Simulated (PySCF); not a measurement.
Trend along the halogens: MP molecules

PBE with triple-zeta basis sets in PySCF, for the lowest determinant that a PBE0 search found; no spin–orbit coupling. De refers to high-spin ground-configuration atoms. A positive dipole means M(−)P(+).

```tsv
M	basis	state (unpaired electrons)	Re (Å)	ωe (cm⁻¹)	De (eV)	μ (D)
F	def2-TZVPPD	triplet (π ↑↑)	1.619	804	5.08	0.74
Br	def2-TZVPPD	triplet (π ↑↑)	2.191	426	3.27	0.19
I	def2-TZVPP	triplet (π ↑↑)	2.388	368	2.80	-0.28
At	x2c-TZVPPall	triplet (π ↑↑)	2.479	341	2.63	-0.66
```

The shortest bond is that of PF (1.619 Å), the longest that of PAt (2.479 Å).

The rows differ in basis set, which adds steps of its own.

Down a group the atoms grow and get heavier, so bonds lengthen and wavenumbers fall; this series shows no clear exception.

Spin–orbit coupling is left out, which matters for elements this heavy, above all for dissociation energies. States were picked by a PBE0 search and need not be the measured ground states.
